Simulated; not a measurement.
Values are calculated unless marked as measured or tabulated.
All-electron atom: Ac77+ in [Ne] 3s2.

Level of theory: Dirac Kohn-Sham, exchange-only PBE, spin-unpolarised, spherical densities, finite nucleus; Fermi nuclear charge, rms radius 5.6697 fm (a radial shooting solver on a logarithmic mesh with Libxc functionals).

Energy parts (eV):
total: -479996.64
kinetic: 608985.94
electron-nucleus: -1117004.51
Hartree: 33161.03
exchange: -5139.10

Orbitals (lengths in bohr, moments of r in powers of bohr):
| orbital | occ. | eigenvalue (eV) | <1/r> | small-component weight |
|---|---|---|---|---|
| 1s1/2 | 2 | -114315.2 | 115.7 | 1.18e-01 |
| 2s1/2 | 2 | -26835.33 | 29.44 | 2.83e-02 |
| 2p1/2 | 2 | -26238.09 | 29.35 | 2.83e-02 |
| 2p3/2 | 4 | -22891.46 | 22.25 | 2.44e-02 |
| 3s1/2 | 2 | -10990.53 | 11.73 | 1.13e-02 |

The highest occupied level is 3s1/2 at -10990.5 eV. The electron density at the nucleus is 4.823e+06 e/bohr^3. For comparison, the ionisation energy in NIST's Atomic Spectra Database is 11030 eV (theoretical). In exact Kohn-Sham theory the highest level is minus the ionisation energy, but local and semilocal functionals leave it too shallow, through self-interaction and a potential that decays too fast; potentials with the right tail come closer. The density falls to 0.001 e/bohr^3 at r = 0.42 bohr.

Run time: the calculation behind this took 0.03 s on one thread (processor not recorded).
